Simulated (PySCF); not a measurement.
The scaffold acetyl-X carries different groups X. Isolated molecules, 0 K electronic values unless said otherwise. One relaxed conformer stands for each flexible species; it need not be the lowest. Strings in code marks are SMILES.

Computed with PBE-D3(BJ)/def2-TZVP // B3LYP-D3(BJ)/def2-TZVP (PySCF). All candidates: neutral, multiplicity 1. Excitations are Tamm–Dancoff values on a coarser integration grid. The basis has no diffuse functions, so Rydberg states are missing or too high.

```
Item                    Value
-------------------  --------
HOMO                 -6.21 eV
T1 excitation (TDA)   3.64 eV
LUMO                 -2.19 eV
```

Question: Name which member has these values.
A. `CC(=O)C#N`
B. `CC(=O)[SeH]` (O–C–Se–H torsion 180°)
C. `BC(C)=O`
D. `CC(=O)C=O` (O–C–C–O torsion 180°)

Answer: C, `BC(C)=O`. The others give `CC(=O)[SeH]` (O–C–Se–H torsion 180°): -6.17 eV, 4.03 eV, -1.86 eV; `CC(=O)C#N`: -7.07 eV, 3.15 eV, -3.57 eV; `CC(=O)C=O` (O–C–C–O torsion 180°): -5.90 eV, 1.73 eV, -3.85 eV
